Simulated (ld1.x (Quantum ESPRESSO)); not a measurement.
# Scattering properties, TM potential for fermium (Fm)

| Quantity | Value |
| --- | --- |
| Element | Fm (Z = 100) |
| Generator | ld1.x (Quantum ESPRESSO) 7.5 |
| Type | norm-conserving Troullier–Martins (Kleinman–Bylander form) |
| Functional | LDA (PZ) |
| Relativity | scalar-relativistic |
| Frozen core | [Xe] 4f14 5d10 |
| Valence charge | 22 |
| Reference configuration | 5f11 6s2 6p6 6d1 7s2 7p0 |
| Partial waves | 6s (bound): rc 1.65 bohr; 6p (bound): rc 2.45 bohr; 6d (bound): rc 2.45 bohr; 5f (bound): rc 1.20 bohr |
| Local potential | all-electron potential smoothed inside 1.95 bohr (lloc = -1) |
| Core correction | Bessel-smoothed model core inside 1.10 bohr |

Occupied shells without a wave of their own: 7s. They enter only through the test configuration that unscreens the potential, and ld1.x also counts them in the model core charge.

The phase is arctan(r·u′/u) with u = r·R(r), unwrapped; energies in Ry, scanned from -7 to 5 Ry. A pole is an energy at which the radial function vanishes at the test radius. The pseudo phase is shifted by a multiple of π to meet the all-electron one at the reference energy, and phase errors are pseudo minus all-electron; the curves can meet again beyond the range given. Levels narrower than the energy grid can be missing from the lists of poles.

Task: For each channel, where are the poles, and over which energies does the pseudopotential scatter like the atom?

Result:

```
channel  radius (bohr)  reference energy (Ry)  poles, all-electron  poles, pseudo  unbroken range about the reference energy with phases within 0.05 rad  phase error 1 Ry above the reference energy (rad)
      s           2.65                  -4.74          -4.69, 3.13    -4.69, 3.49                                                             below -0.6                                             +0.001
      p           2.65                  -2.09                -1.78    -1.78, 4.31                                                              below 0.7                                             -0.003
      d           2.65                  -0.13                 1.25           1.22                                                              below 3.1                                             -0.003
      f           2.65                  -0.72          -0.65, 4.89          -0.65                                                              below 1.5                                             +0.004
```

ld1.x takes every shell without a wave as core, so the model core holds the 7s electrons as well and exchange and correlation see them twice. This cancels in the reference configuration, but the file is broken for other ones, and its errors say nothing about a proper core correction.

Phases in the f channel:

| E (Ry) | all-electron | pseudo |
| --- | --- | --- |
| -7.00 | 1.435 | 1.435 |
| -6.74 | 1.432 | 1.432 |
| -6.48 | 1.430 | 1.430 |
| -6.22 | 1.427 | 1.427 |
| -5.96 | 1.424 | 1.424 |
| -5.70 | 1.421 | 1.421 |
| -5.44 | 1.418 | 1.418 |
| -5.18 | 1.415 | 1.415 |
| -4.92 | 1.411 | 1.411 |
| -4.66 | 1.407 | 1.407 |
| -4.40 | 1.403 | 1.403 |
| -4.14 | 1.399 | 1.399 |
| -3.88 | 1.394 | 1.394 |
| -3.62 | 1.388 | 1.389 |
| -3.36 | 1.382 | 1.383 |
| -3.10 | 1.376 | 1.376 |
| -2.84 | 1.368 | 1.368 |
| -2.58 | 1.360 | 1.360 |
| -2.32 | 1.350 | 1.350 |
| -2.06 | 1.338 | 1.338 |
| -1.80 | 1.323 | 1.323 |
| -1.54 | 1.302 | 1.303 |
| -1.28 | 1.270 | 1.270 |
| -1.02 | 1.191 | 1.192 |
| -0.76 | -0.552 | -0.550 |
| -0.50 | -1.732 | -1.731 |
| -0.24 | -1.812 | -1.810 |
| 0.02 | -1.858 | -1.855 |
| 0.28 | -1.901 | -1.897 |
| 0.54 | -1.949 | -1.943 |
| 0.80 | -2.010 | -2.001 |
| 1.06 | -2.095 | -2.079 |
| 1.32 | -2.221 | -2.192 |
| 1.58 | -2.425 | -2.371 |
| 1.84 | -2.776 | -2.668 |
| 2.10 | -3.300 | -3.134 |
| 2.36 | -3.803 | -3.650 |
| 2.62 | -4.123 | -4.017 |
| 2.88 | -4.311 | -4.237 |
| 3.14 | -4.427 | -4.373 |
| 3.40 | -4.506 | -4.462 |
| 3.66 | -4.563 | -4.526 |
| 3.92 | -4.606 | -4.573 |
| 4.18 | -4.641 | -4.610 |
| 4.44 | -4.670 | -4.641 |
| 4.70 | -4.695 | -4.666 |
| 4.96 | -4.718 | -4.688 |

Timing: the run behind this took 2.5 s on one thread (processor not recorded).
